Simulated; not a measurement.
Species: [Hf(N(CH3)2)4] (charge 0, multiplicity 1).

**Question.** Give a relaxed geometry from the program with r2SCAN-D4/def2-SVP.

**Answer.** One answer among several that fit: the end point of this relaxation, one of several conformers.
Cartesian coordinates (Å) in one orientation:
```xyz
37

Hf     0.242    -0.055     0.011
N      0.677     1.334     1.477
C      1.677     2.336     1.173
C      0.182     1.438     2.830
H      1.279     3.369     1.264
H      2.562     2.269     1.842
H      2.048     2.223     0.136
H      0.990     1.313     3.582
H     -0.287     2.426     3.027
H     -0.577     0.664     3.028
N     -0.868    -1.587     0.842
C     -2.240    -1.297     1.205
C     -0.516    -2.969     1.067
H     -2.969    -1.910     0.632
H     -2.438    -1.480     2.283
H     -2.485    -0.235     1.008
H     -0.632    -3.261     2.133
H     -1.150    -3.665     0.475
H      0.532    -3.156     0.783
N     -0.825     0.871    -1.496
C     -1.465     0.022    -2.481
C     -1.110     2.272    -1.704
H     -2.571     0.128    -2.478
H     -1.121     0.243    -3.514
H     -1.242    -1.045    -2.288
H     -0.765     2.624    -2.700
H     -2.198     2.491    -1.646
H     -0.607     2.889    -0.941
N      1.981    -0.840    -0.781
C      2.400    -0.962    -2.158
C      2.998    -1.284     0.150
H      3.307    -0.357    -2.376
H      2.644    -2.011    -2.428
H      1.604    -0.619    -2.839
H      3.255    -2.356     0.012
H      3.944    -0.708     0.052
H      2.655    -1.166     1.196
```
